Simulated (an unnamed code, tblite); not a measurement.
Two members of one family (Series CpMo(NO)2X), computed with the unnamed code in the gas phase; def2 core potentials for Mo, no spin–orbit coupling. The two geometries come from different levels. Binding counts from free atoms in the multiplicity of their measured ground term, without zero-point energy. Singlets are spin-restricted. A dash marks a value that wasn't run or was left out as unsound. The structures are stationary points that may keep the symmetry of their start. Remarks come from the PBE and PBE0 runs and from stability tests at other levels; not every state was tested.

First: MoCp(NO)2F (singlet, charge 0, PBE-D4/def2-SVP geometry).

```xyz
16

Mo    0.893    0.302   -0.244
C    -0.678   -1.489   -0.485
C    -1.356   -0.218   -0.552
C    -1.226    0.419    0.717
C    -0.465   -0.455    1.577
C    -0.141   -1.623    0.828
H    -0.591   -2.220   -1.299
H    -1.892    0.180   -1.425
H    -1.642    1.395    0.997
H    -0.188   -0.255    2.620
H     0.487   -2.451    1.179
N     1.250    1.994    0.351
O     1.204    3.099    0.772
N     1.003    0.824   -1.993
O     0.797    1.164   -3.108
F     2.546   -0.664    0.065
```

| level | HOMO (eV) | LUMO (eV) | gap (eV) | vertical IE (eV) | binding per atom (eV) |
| --- | --- | --- | --- | --- | --- |
| PBE-D4/def2-SVP | -5.16 | -3.76 | 1.40 | – | 5.07 |
| PBE-D4/def2-TZVP | -5.26 | -3.84 | 1.42 | 7.90 | 4.99 |
| r2SCAN-D4/def2-TZVP | -5.47 | -3.81 | 1.66 | 7.98 | 4.71 |
| PBE0-D4/def2-SVP | -6.41 | -2.99 | 3.42 | – | 4.76 |
| PBE0-D4/def2-TZVP | -6.44 | -3.01 | 3.44 | 8.14 | 4.69 |

Metal–donor distances: 5 × C 2.33 to 2.43 Å, 2 × N 1.83 Å, 1 × F 1.94 Å. The relaxed triplet lies at 0.64 eV (LC-ωPBE/def2-TZVP) to 1.29 eV (LDA (SPW92)/def2-TZVP) from the singlet. Remarks: restricted SCF unstable in HF.

Second: MoCp(NO)2H (singlet, charge 0, PBE0-D4/def2-SVP geometry).

```csv
atom,x (Å),y (Å),z (Å)
Mo1,0.792,-0.250,0.278
C2,-0.495,1.003,-1.278
C3,-0.918,1.351,0.037
C4,-1.492,0.196,0.634
C5,-1.426,-0.867,-0.312
C6,-0.810,-0.366,-1.490
H7,-0.022,1.669,-1.999
H8,-0.830,2.334,0.499
H9,-1.921,0.138,1.633
H10,-1.789,-1.883,-0.163
H11,-0.616,-0.932,-2.398
N12,1.200,-1.376,1.637
O13,1.383,-2.086,2.536
N14,2.260,0.776,0.552
O15,3.149,1.501,0.729
H16,1.534,-1.207,-0.895
```

**Question.** What does the change do? Estimate second minus first.

**Answer.** 
```json
{"level": "PBE-D4/def2-SVP", "Δ HOMO (eV)": "-0.06", "Δ LUMO (eV)": "0.26", "Δ gap (eV)": "0.32", "Δ vertical IE (eV)": "–", "Δ binding per atom (eV)": "-0.14"}
{"level": "PBE-D4/def2-TZVP", "Δ HOMO (eV)": "-0.02", "Δ LUMO (eV)": "0.28", "Δ gap (eV)": "0.30", "Δ vertical IE (eV)": "0.01", "Δ binding per atom (eV)": "-0.13"}
{"level": "r2SCAN-D4/def2-TZVP", "Δ HOMO (eV)": "0.01", "Δ LUMO (eV)": "0.30", "Δ gap (eV)": "0.29", "Δ vertical IE (eV)": "-0.04", "Δ binding per atom (eV)": "-0.11"}
{"level": "PBE0-D4/def2-SVP", "Δ HOMO (eV)": "0.03", "Δ LUMO (eV)": "0.28", "Δ gap (eV)": "0.26", "Δ vertical IE (eV)": "–", "Δ binding per atom (eV)": "-0.11"}
{"level": "PBE0-D4/def2-TZVP", "Δ HOMO (eV)": "0.06", "Δ LUMO (eV)": "0.30", "Δ gap (eV)": "0.24", "Δ vertical IE (eV)": "-0.08", "Δ binding per atom (eV)": "-0.10"}
```

Metal–donor distances: 5 × C 2.35 to 2.39 Å, 2 × N 1.81 Å, 1 × H 1.69 Å. The relaxed triplet lies at 0.89 eV (PBE0-D4/def2-TZVP) to 1.10 eV (PBE-D4/def2-TZVP) from the singlet. Remarks: spin-contaminated (⟨S²⟩ up to 2.17) (triplet), spin-contaminated (⟨S²⟩ up to 0.85) (+1 doublet).

Time and hardware: 56 timed runs behind this (inputs of 16 atoms) took up to 2.3 min of wall time each (median 4.7 s), on 1 to 4 threads of AMD EPYC 7R13 or Arm Neoverse V2, plus one NVIDIA H100 GPU for 26 of the runs. For example: PBE-D4/def2-SVP single point in the unnamed code (2 runs), 3.2 to 5.5 s each on 2 to 4 threads; PBE-D4/def2-TZVP single point in the unnamed code (7 runs), 3.2 to 15 s each on 2 to 4 threads, plus one NVIDIA H100 GPU for 4 of the runs; LC-wPBE/def2-TZVP single point in the unnamed code (3 runs), 3.7 to 11 s each on one NVIDIA H100 GPU, with 2 threads; r2SCAN-D4/def2-TZVP single point in the unnamed code (7 runs), 3 to 34 s each on 2 to 4 threads, plus one NVIDIA H100 GPU for 4 of the runs; PBE-D4/def2-SVP relaxation in the unnamed code, 17 s on one NVIDIA H100 GPU, with 2 threads; PBE0-D4/def2-SVP relaxation in the unnamed code, 42 s on 4 threads. This isn't a like-for-like benchmark. The hosts and some GPUs were shared, and the unnamed code was a development build.
